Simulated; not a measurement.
Consider the redistribution: `[CH3][Zn][CH2]Cl` + `N[SiH](Cl)Br` → `[CH3][Zn][Br]` + `N[SiH](Cl)CCl`.

Calculated with an electronic-structure code (gas phase, PBE0-D4/def2-TZVP geometries, no zero-point term in ΔE). CCSD(T)/CBS is the MP2 limit (def2-TZVPP, def2-QZVPP) plus CCSD(T) − MP2 in def2-TZVPP, frozen cores. Functionals use def2-TZVPP. B3LYP here is the variant with VWN-RPA as its local correlation; programs differ in this. For Br outer-core shells are correlated without core-valence functions, which leaves a few kJ/mol of doubt a bond. Scalar relativity is left out up to krypton. One conformer a species, not always the lowest.

(1) Is it downhill or uphill in electronic energy at CCSD(T)/CBS, and by how much? (An estimate is asked.)

(2) What do these levels give: PBE-D4, PBE0-D4, B3LYP-D4, PBE0, CCSD/def2-TZVPP, CCSD(T)/def2-TZVPP, HF/def2-QZVPP, MP2/def2-QZVPP, SCS-MP2/def2-QZVPP, HF/CBS(def2), MP2/CBS(def2), CCSD/CBS(def2)? (Estimate.)

Largest T1 diagnostic among the species: 0.013.

Results:

(1) Computed: Downhill: ΔE = -0.89 eV.

(2) Computed: PBE-D4 -0.79, PBE0-D4 -0.88, B3LYP-D4 -0.89, PBE0 -0.86, CCSD/def2-TZVPP -0.91, CCSD(T)/def2-TZVPP -0.88, HF/def2-QZVPP -1.15, MP2/def2-QZVPP -0.84, SCS-MP2/def2-QZVPP -0.87, HF/CBS(def2) -1.15, MP2/CBS(def2) -0.84, CCSD/CBS(def2) -0.93 eV.

From PBE to PBE0 (25 % exact exchange), in def2-TZVPP and without D4, ΔE moves by −0.09 eV. In def2-TZVPP, CCSD(T) changes the Hartree–Fock value by +0.26 eV (the triples alone add +0.04 eV) and MP2 by +0.31 eV.

Wall-clock times of runs on species here (6 to 10 atoms): PBE-D4/def2-TZVPP single point (4 runs), 1.6 to 3.9 s each; B3LYP-D4/def2-TZVPP single point (4 runs), 3 to 8 s each; PBE0-D4/def2-TZVP relaxation (4 runs), 9 to 33 s each; CCSD(T)/def2-TZVPP single point (2 runs), 84 s to 2.7 min each. They ran on 4 threads of various Arm Neoverse processors. The hosts were shared with other jobs. The program was a development build.
